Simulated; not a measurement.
Results of a calculation; reference values are marked as such.
Cd2+, configuration [Kr] 4d9.5 5p0.5 (fractional occupations, a model configuration). Code: a radial shooting solver on a logarithmic mesh with Libxc functionals. Model: scalar-relativistic Kohn-Sham, XLYP, spin-unpolarised, spherical densities, point nucleus.

Normalised radial functions P(r) = r R(r), r in bohr:

r	4p
0.001861	0.0025
0.002502	0.0042
0.003337	0.0071
0.004451	0.0118
0.005936	0.0195
0.007917	0.0320
0.01064	0.0527
0.0142	0.0839
0.01894	0.1299
0.02526	0.1937
0.03368	0.2736
0.04493	0.3574
0.0604	0.4159
0.08056	0.3943
0.1075	0.2387
0.1433	-0.0662
0.1911	-0.4304
0.257	-0.6395
0.3428	-0.4478
0.4572	0.1489
0.6097	0.8328
0.8132	1.1683
1.093	0.9896
1.458	0.5675
1.945	0.2208
2.594	0.0548
3.46	0.0077
4.652	0.0005
6.205	0.0000
8.275	0.0000

4p: eigenvalue -89.024 eV, 2 radial nodes at r = 0.136, 0.430 bohr, <r> = 0.956 bohr, 90 % of the charge inside 1.41 bohr.

Time and hardware: the run behind this needed 0.16 s (wall time) on one thread (processor not recorded).
